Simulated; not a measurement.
The berkelium ion Bk72+, 25 electrons, occupied as [Ar] 3d7. All-electron calculation, scalar-relativistic Kohn-Sham, BLYP, spin-polarised, spherical densities, finite nucleus; open shells are filled with parallel spins first (spin-orbit coupling, left out, can overturn this in heavy ions); Fermi nuclear charge, rms radius 5.82 fm (estimated from 0.836 A^(1/3) + 0.57 fm). Program: a radial shooting solver on a logarithmic mesh with Libxc functionals.

Normalised radial functions P(r) = r R(r), r in bohr:

r          3s down
0.0006522   0.5259
0.0007354   0.5672
0.0008225   0.6079
0.0009274   0.6536
0.001046    0.7014
0.00117     0.7478
0.001319    0.7990
0.001475    0.8479
0.001663    0.9010
0.00186     0.9505
0.002097    1.0027
0.002365    1.0530
0.002645    1.0970
0.002982    1.1395
0.003336    1.1730
0.003761    1.2002
0.00424     1.2158
0.004743    1.2174
0.005348    1.2019
0.005981    1.1684
0.006744    1.1085
0.007604    1.0202
0.008505    0.9091
0.009589    0.7564
0.01073     0.5808
0.01209     0.3568
0.01353     0.1155
0.01525    -0.1733
0.0172     -0.4857
0.01923    -0.7880
0.02169    -1.1076
0.02426    -1.3834
0.02735    -1.6302
0.03083    -1.7982
0.03449    -1.8575
0.03889    -1.7902
0.04349    -1.5867
0.04904    -1.2087
0.05485    -0.7120
0.06185    -0.0508
0.06973     0.6961
0.07799     1.4101
0.08794     2.1159
0.09836     2.6474
0.1109      3.0133
0.125       3.1270
0.1399      3.0020
0.1577      2.6568
0.1764      2.2004
0.1989      1.6537
0.2242      1.1326
0.2508      0.7262
0.2828      0.4053
0.3163      0.2106
0.3566      0.0917
0.3989      0.0369
0.4497      0.0119
0.5071      0.0032
0.5672      0.0008
0.6395      0.0001
0.7153      0.0000
0.8064      0.0000

3s down: eigenvalue -11322.0 eV, 2 radial nodes at r = 0.0142, 0.0624 bohr, <r> = 0.133 bohr, 90 % of the charge inside 0.194 bohr.

Cost: the calculation behind this took 0.15 s of wall time on one thread (processor not recorded).
